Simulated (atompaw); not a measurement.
**How hard is this einsteinium PAW (atompaw) potential?**

atompaw 4.2.0.5 input, output lines left out:

```
Es 99
GGA-PBESOL scalarrelativistic loggrid 2001 logderivrange -8 5 326
7 7 6 5 0 0
7 0 0
7 1 0
6 2 0
5 3 10
0 0 0
c
c
c
c
c
v
v
c
c
c
c
v
v
c
c
c
v
c
c
2
2.95 2.70 2.70 2.40
n
n
y
1.45
n
custom rrkj gramschmidtortho besselshape
3 0 troulliermartins
1.70
2.95
1.90
2.95
2.95
2.95
```

The pseudo-atom Hamiltonian at the reference potential is diagonalised in spherical Bessel functions j_l(qr) that vanish at 20 bohr, with q² up to the cutoff. All-electron valence levels (Ry): 6s -6.4136, 7s -1.7709, 6p -3.8461, 7p -1.2379, 6d -1.7207.

Problem. How do the lowest levels (Ry) of each channel move with the cutoff, and are there ghosts?

Solution.

```csv
cutoff (Ry),s #1,s #2,p #1,p #2,p #3,d #1,f #1,f #2,Σ f·Δε (mRy)
8,-6.1830,-1.7709,-3.1655,-1.2376,-0.6237,-1.6741,-0.6520,-0.3931,4544.9
12,-6.3860,-1.7710,-3.7673,-1.2379,-0.6237,-1.7203,-0.6529,-0.3936,528.2
15,-6.4050,-1.7710,-3.8314,-1.2379,-0.6237,-1.7204,-0.6538,-0.3942,105.8
21,-6.4132,-1.7710,-3.8451,-1.2380,-0.6239,-1.7207,-0.6550,-0.3949,7.3
25,-6.4133,-1.7710,-3.8459,-1.2380,-0.6239,-1.7207,-0.6554,-0.3952,2.1
35,-6.4134,-1.7710,-3.8460,-1.2380,-0.6239,-1.7208,-0.6555,-0.3952,1.2
40,-6.4135,-1.7710,-3.8461,-1.2380,-0.6239,-1.7208,-0.6555,-0.3952,0.6
50,-6.4135,-1.7710,-3.8461,-1.2380,-0.6239,-1.7208,-0.6555,-0.3952,0.3
400,-6.4136,-1.7710,-3.8462,-1.2380,-0.6239,-1.7208,-0.6555,-0.3952,0.0
```

Result: no extra level below or beside the all-electron valence levels (s, p, d, f tested); 10 mRy is reached at 21 Ry and 1 mRy at 40 Ry.

The atompaw run behind this needed 6 s of wall time on one thread (processor not recorded).
